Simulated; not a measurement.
Basis sets compared for Cu(NH3)2(NCS)2 (C₂H₆CuN₄S₂). The state is a doublet with charge 0. Geometry r2SCAN-D4/def2-SVP. The program on 4 threads of Arm Neoverse V2 on a shared host; times are rough, and most runs start from earlier orbitals.

```xyz
15

Cu   -0.0254    0.1373    0.1474
N    -0.6635   -0.1027    2.1451
H    -1.6650   -0.0420    2.3416
H    -0.1864    0.4389    2.8689
H    -0.3842   -1.0796    2.2725
N     0.2710    2.2282    0.1457
H     0.1685    2.3909   -0.8600
H     1.1850    2.5911    0.4244
H    -0.4321    2.8054    0.6114
N    -0.6013    0.2259   -1.6832
C    -0.5812   -0.5010   -2.6393
S    -0.5843   -1.4378   -3.9361
N     0.8537   -1.5692    0.2337
C     1.1265   -2.4475   -0.5389
S     1.5187   -3.6379   -1.5330
```

No other spin state of charge 0 was run.

Binding counts from free atoms (Cu doublet, N quartet, H doublet, C triplet, S triplet) in the same basis, without a counterpoise term.

| level | functions | energy (Eh) | HOMO (eV) | LUMO (eV) | binding per atom (eV) | wall time |
| --- | --- | --- | --- | --- | --- | --- |
| PBE-D4/def2-SVP | 181 | -2734.1880 | -4.47 | -3.91 | 4.08 | 6.5 s |
| PBE0-D4/def2-SVP | 181 | -2734.2439 | -5.71 | -3.28 | 3.88 | 9 s |

(1) Estimate the rows for PBE-D4/def2-TZVP (with forces), PBE0-D4/def2-TZVP.

Results:

(1) 
| level | functions | energy (Eh) | HOMO (eV) | LUMO (eV) | binding per atom (eV) | wall time |
| --- | --- | --- | --- | --- | --- | --- |
| PBE-D4/def2-TZVP (with forces) | 341 | -2735.0536 | -4.76 | -4.19 | 4.02 | 13 s |
| PBE0-D4/def2-TZVP | 341 | -2735.0950 | -5.90 | -3.42 | 3.83 | 41 s |
